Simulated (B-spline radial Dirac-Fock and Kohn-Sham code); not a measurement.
## Auger decay of the N5 hole in Ac⁶⁺

System: the Ac⁶⁺ ion in the configuration [Xe] 4f14 5d10 6s2 6p3.

Model: a relativistic independent-particle model: LDA orbitals of the hole state, radiative multipoles to third order, Auger rates from the Coulomb interaction with a continuum orbital, Dirac-Fock energies. Program: a radial atomic solver. Kinetic energies are configuration averages from the vacuum level; the two-hole energies are estimated from single-hole states.

```
transition  kinetic energy (eV)  width (meV)  share (%)
   N5-N6O2                    –         54.8        1.0
   N5-N7O2                    –          803       14.7
   N5-N6O3                53.48          105        1.9
   N5-N7O3                62.17          767       14.0
   N5-N6O4                147.7         47.7        0.9
   N5-N6O5                154.2          697       12.8
   N5-N7O4                156.1          716       13.1
   N5-N7O5                162.9         1310       24.0
   N5-O1O5                195.2         92.6        1.7
   N5-N7P1                214.4          160        2.9
   N5-N7P2                233.6         74.6        1.4
   N5-N7P3                242.9         74.4        1.4
   N5-O2O5                    –         74.1        1.4
   N5-O3O5                300.3          100        1.8
   N5-O4O5                391.6         96.8        1.8
   N5-O5O5                398.3          109        2.0
```

A dash stands for an energy that rests on an unreliable hole state.

Coster-Kronig rates are the weakest part of this model and often come out 1.5 to 2.5 times too large. The listed channels hold 97 % of the non-radiative rate. Summed by principal shells, of 5.47 eV in all: NNO 82.4 %, NOO 10.6 %, NNP 6.2 %, NOP 0.8 %.

Values without a named source are computed, but for edge energies of neutral atoms, which are taken from tables.
